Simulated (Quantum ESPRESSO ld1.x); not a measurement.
Values are calculated unless marked as measured or tabulated.
The americium ion Am+, configuration [Rn] 5f7 7p1 (not the ground configuration). Code: ld1.x of Quantum ESPRESSO 7.5. Model: Dirac Kohn-Sham, LDA (Slater exchange, Perdew-Zunger correlation), spin-unpolarised, spherical densities, point nucleus; open shells fill j = l - 1/2 first.

Spin-orbit splittings of the eigenvalues, e(l+1/2) - e(l-1/2), with zeta = 2 splitting/(2l+1) and mean radii in bohr:

shell	occ.	splitting (eV)	zeta (eV)	<r> j=l-1/2	<r> j=l+1/2
2p	6	4494	2996	0.04333	0.05399
3p	6	1044	696.2	0.1314	0.1506
3d	10	207.9	83.17	0.1296	0.1351
4p	6	277.0	184.6	0.3016	0.3391
4d	10	50.34	20.14	0.3343	0.3454
4f	14	13.48	3.852	0.3314	0.3368
5p	6	68.51	45.67	0.6490	0.7295
5d	10	10.16	4.066	0.8097	0.8381
5f	7	1.152	0.3293	1.328	1.383
6p	6	10.67	7.110	1.557	1.818
7p	1	1.032	0.6881	4.507	5.129

Time and hardware: the calculation behind this needed 1 s of wall time on one thread (processor not recorded).
